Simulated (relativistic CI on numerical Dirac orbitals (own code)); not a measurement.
One change at a time: Fm XIX

Base calculation: Dirac-Coulomb-Breit CI, separate exchange-only KLI orbitals for each configuration, a model potential for QED, unscaled Slater integrals.

CI space (outside the closed core [Xe] 4f14): 5d10.5f2.6s2, 5d10.5f.6s2.6p, 5d10.5f4, 5d10.5f3.6s, 5d10.5f2.6s.6p, 5d10.5f.6s.6p2, 5d10.5f3.6p, 5d10.5f2.6s.6d, 5d10.5f.6s2.5g, 5d10.6s2.6p.6d, 5d10.5f.6s2.6d, 5d9.5f3.6s2, 5d10.6s2.6p2, 5d10.6s.6p3, 5d10.6s.6p2.6d, 5d10.5f2.6p2, 5d10.5f.6p3, 5d10.5f.5g.6p2, 5d10.5f.6p2.6d, 5d10.6s2.6d2, 5d10.6s.6p.6d2, 5d10.6s.6d3. Double excitations out of closed p, d and f shells are left out; levels of such configurations are missing from the list, as are those of other unlisted configurations, and high levels can miss mixing partners. Some configurations lack a partner that the ground configuration has and come out too high, among them 5d9.5f3.6s2.

The lowest level and the first level of each name with at least 55 % of one term (blank where a level has no safe partner in the second run):

```
              Level  Base (cm⁻¹)  Shift (cm⁻¹)
  5d10.5f2.6s2 3H_4          0.0           0.0
  5d10.5f2.6s2 3F_2      10468.2        +107.0
  5d10.5f2.6s2 3H_5      22626.1         -11.9
  5d10.5f2.6s2 3F_3      29388.2         +51.9
  5d10.5f2.6s2 3H_6      39584.0         -11.8
  5d10.5f2.6s2 3P_0      42586.9        +164.9
  5d10.5f2.6s2 3F_4      54555.4         +14.4
  5d10.5f2.6s2 3P_1      56684.7          -3.6
5d10.5f.6s2.6p 3G_3      56979.4       +5325.4
  5d10.5f2.6s2 1I_6      62239.0         -10.3
  5d10.5f2.6s2 1S_0     109171.2       +1516.2
  5d10.6s2.6p2 3P_0     138677.4       +7798.8
  5d10.5f3.6s 5I°_4     171956.9       -3985.1
  5d10.5f3.6s 5I°_5     180332.2       -4002.2
```

At this charge transitions that keep the count of f electrons are usually good to a few per cent. Terms inside the open d or f shell come out 10 to 20 % too wide with unscaled integrals. Levels that differ in their count of f electrons can be misplaced by several ten thousand cm⁻¹, since the correlation energy of f electrons is missing or only estimated; rates across such gaps can be off by orders of magnitude.

**Question.** One thing was changed in a second run, which moved the levels as shown. Which?
A. QED terms removed
B. configuration mixing switched off
C. P86 correlation estimate
D. Breit term removed

**Answer.** C. P86 correlation estimate. A correlation estimate moves all levels of a configuration together before mixing; mixed levels move by a weighted share.

LS names give the leading component of a level, which can be under half, so a name can repeat, a term be missing and a line seem to break the LS rules.

Cost: of two timed runs behind this, the shorter took 5.1 s of wall time and the longer 5.2 s, on one thread of Arm Neoverse N1. The hosts were shared, so the times are rough.
